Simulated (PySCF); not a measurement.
Compound: Ge(vinyl)2Cl2, C₄H₆Cl₂Ge.
Structure used (PBE0-D3(BJ)/def2-SVP), in Å, numbered top down from 1:
```
atom  x, y, z in Å
Ge1   -0.4520   -0.3857   -0.4601
C2    -0.7555   -0.6368    1.4229
C3    -1.4914    0.2002    2.1565
H4    -0.3079   -1.5280    1.8790
H5    -1.9570    1.0884    1.7166
H6    -1.6611    0.0283    3.2248
C7     1.3736   -0.2989   -1.0619
C8     1.9003    0.7869   -1.6315
H9     1.9813   -1.2009   -0.9210
H10    1.3072    1.6927   -1.7963
H11    2.9440    0.8114   -1.9623
Cl12  -1.4560    1.4345   -1.0649
Cl13  -1.3950   -2.0441   -1.4794
```

The closed-shell ground state was solved at several levels (PySCF, density fitting, gas phase). Relativistic effects, spin–orbit coupling among them, are left out although an element past zinc is present.

```json
{"level": "PBE0/pcSseg-1 (pcSseg-2 on Ge)", "basis functions": "209", "HOMO (eV)": "-8.38", "LUMO (eV)": "-1.32", "gap (eV)": "7.06", "dipole (D)": "3.06"}
{"level": "PBE/pcSseg-1 (pcSseg-2 on Ge)", "basis functions": "209", "HOMO (eV)": "-7.20", "LUMO (eV)": "-2.26", "gap (eV)": "4.94", "dipole (D)": "2.93"}
{"level": "wB97X-D/def2-SVPD", "basis functions": "220", "HOMO (eV)": "-10.27", "LUMO (eV)": "0.36", "gap (eV)": "10.63", "dipole (D)": "3.06"}
```

Q: Estimate the row for B3LYP/pcSseg-1 (pcSseg-2 on Ge), a basis of 209 functions; the other rows only guide the guess.

A: HOMO -8.12 eV, LUMO -1.51 eV, gap 6.61 eV, dipole 3.02 D.

Q: Over all these levels, which gives the widest orbital gap and which the narrowest?

A: wB97X-D/def2-SVPD (range-separated hybrid) has the widest, 10.63 eV, and PBE/pcSseg-1 (pcSseg-2 on Ge) (GGA) the narrowest, 4.94 eV. Functional and basis both differ between the two, so the spread mixes both effects.

Q: In the pcSseg-1 (pcSseg-2 on Ge) basis, how does the gap go with the fixed share of exact exchange?

A: PBE (0 %) 4.94 eV; B3LYP (20 %) 6.61 eV; PBE0 (25 %) 7.06 eV. Each rise in the share widens the gap here.

Q: How far do the dipole and the HOMO energy spread over the levels?

A: The dipole runs from 2.93 to 3.06 D (mean 3.02 D) and the HOMO from -10.27 to -7.20 eV.

One conformer stands for the species.

Wall times with 13 atoms in the input: B3LYP/pcSseg-1 Ge:pcSseg-2 NMR shielding, 1.8 min; PBE0/pcSseg-1 Ge:pcSseg-2 NMR shielding, 2.4 min; PBE/pcSseg-1 Ge:pcSseg-2 NMR shielding, 2.4 min; TDDFT wB97X-D/def2-SVPD, 3.5 min. They ran on one thread of Intel Xeon at 2.5 GHz. Each time covers all that its run computed. The hosts were shared, so the times are rough.
